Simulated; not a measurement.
Results of a calculation; reference values are marked as such.
Am3+, configuration [Rn] 5f5 6d1 (not the ground configuration). Level of theory: scalar-relativistic Kohn-Sham, SCAN, spin-polarised, spherical densities, finite nucleus; open shells are filled with parallel spins first (spin-orbit coupling, left out, can overturn this in heavy ions); meta-GGA in the generalised Kohn-Sham scheme; Fermi nuclear charge, rms radius 5.9048 fm (a radial shooting solver on a logarithmic mesh with Libxc functionals).

Local quantities along the radius. ELF = 1/(1 + alpha^2) is the electron localisation function; alpha = (tau - tau_W)/tau_unif compares the Pauli kinetic energy density with that of the uniform gas (summed over spins); r v_xc is r times the local exchange-correlation potential of spin up (hartree bohr, multiplicative part alone). tau is taken from the large components.

r (bohr)     ELF    alpha   r v_xc
0.0009847  1.000  0.02043  -0.1849
0.001334   0.999  0.02413  -0.2197
0.001823   0.999  0.02999  -0.2641
0.002491   0.998  0.03963  -0.3176
0.003403   0.997  0.05670  -0.3799
0.004649   0.992  0.08979  -0.4500
0.006351   0.975   0.1611  -0.5288
0.008607   0.905   0.3240  -0.6351
0.01176    0.662   0.7138  -0.5528
0.01606    0.372    1.300  -0.7281
0.02195    0.387    1.259  -0.5989
0.02998    0.644   0.7434   -1.030
0.04096    0.742   0.5892   -1.128
0.05551    0.528   0.9448  -0.8745
0.07583    0.359    1.335   -1.094
0.1036     0.641   0.7488   -1.546
0.1415     0.629   0.7682   -1.322
0.1934     0.310    1.493   -1.367
0.2642     0.648   0.7370   -1.889
0.358      0.644   0.7435   -1.659
0.4891     0.305    1.508   -1.433
0.6682     0.626   0.7722   -1.784
0.9128     0.496    1.007   -1.366
1.247      0.436    1.138   -1.251
1.69       0.605   0.8076   -1.121
2.309      0.413    1.191   -1.258
3.154      0.074    3.538  -0.5614
4.309      0.006    12.95  -0.3122
5.887      0.000    77.49  -0.1118

On this mesh the ELF has minima near r = 0.019, 0.076, 0.19, 0.49, 1.1 bohr, which separate the shells, and maxima near 0.041 (0.74), 0.12 (0.71), 0.31 (0.72), 0.78 (0.63), 1.7 (0.61).

Cost: the run behind this took 0.41 s on one thread (processor not recorded).
